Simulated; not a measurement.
Results of a calculation; reference values are marked as such.
These are the eigenvalues of the occupied orbitals of an atom or ion with whole-number occupations (hartree). Level of theory: Dirac Kohn-Sham, BLYP, spin-unpolarised, spherical densities, point nucleus (a radial shooting solver on a logarithmic mesh with Libxc functionals).

1s1/2: -6098.954
2s1/2: -1207.095
2p1/2: -1167.657
2p3/2: -873.7290
3s1/2: -318.1309
3p1/2: -300.5158
3p3/2: -230.3147
3d3/2: -204.6586
3d5/2: -191.9143
4s1/2: -87.93881
4p1/2: -79.75080
4p3/2: -60.20195
4d3/2: -47.94177
4d5/2: -44.62455
4f5/2: -28.48144
4f7/2: -27.52961
5s1/2: -21.54499
5p1/2: -18.06718
5p3/2: -12.73243
5d3/2: -7.81030
5d5/2: -7.03887
6s1/2: -3.62647
6p1/2: -2.51084
6p3/2: -1.58525
5f5/2: -1.44348
5f7/2: -1.30766
7s1/2: -0.51099
6d3/2: -0.44952

Which element is it, and in what charge state? The configuration may be excited. Open shells, if any, fill j = l - 1/2 first.

Answer. Z = 106, seaborgium, charge +1: Sg+ in [Rn] 5f14 6d3 7s2. The list shows which subshells hold electrons but not how many an open one holds; the 1s level, -6099 hartree, gives Z - s = 110.4 by -(Z - s)^2/2, which with screening and relativity narrows Z to a few neighbours, and the depths of the outer levels then fix element, charge and occupations together.

Timing: the run behind this took 0.32 s of wall time on one thread (processor not recorded).
